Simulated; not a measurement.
CH6BClOSi can be A, `COB([SiH3])Cl`, or B, `C[SiH2]B(O)Cl`.

Isolated molecules relaxed with PBE0-D4/def2-TZVP; ΔE leaves out vibrations. CCSD(T)/CBS is the MP2 limit (def2-TZVPP, def2-QZVPP) plus CCSD(T) − MP2 in def2-TZVPP, frozen cores. Functionals use def2-TZVPP. B3LYP here is the variant with VWN-RPA as its local correlation; programs differ in this. Each species was taken in one conformer, which may not be the lowest.

(1) Which isomer does CCSD(T)/CBS put lower? Give the gap. (Best estimate.)

(2) Give E(B) − E(A) in kcal/mol with B3LYP, B2PLYP, PBE0-D4, ωB97M-V, CCSD/def2-TZVPP, r2SCAN-D4, HF/def2-TZVPP. (Best estimate.)

Largest T1 diagnostic: 0.013.

Results:

(1) The calculation gave: B, by 20.6 kcal/mol.

(2) Computed: B3LYP -18.8, B2PLYP -19.6, PBE0-D4 -20.8, ωB97M-V -20.8, CCSD/def2-TZVPP -20.0, r2SCAN-D4 -20.9, HF/def2-TZVPP -17.7. None reverses the order clearly.

In def2-TZVPP, CCSD(T) changes the Hartree–Fock value by −2.3 kcal/mol (the triples alone add −0.0 kcal/mol) and MP2 changes it by −3.9 kcal/mol.

Wall-clock times of runs on species here (11 atoms): PBE0-D4/def2-TZVPP single point (2 runs), 2.5 to 3.4 s each; CCSD(T)/def2-TZVPP single point (2 runs), 2 to 2.8 min each. They ran on 4 threads of Arm Neoverse V2. The hosts were shared, and the program was a development build.
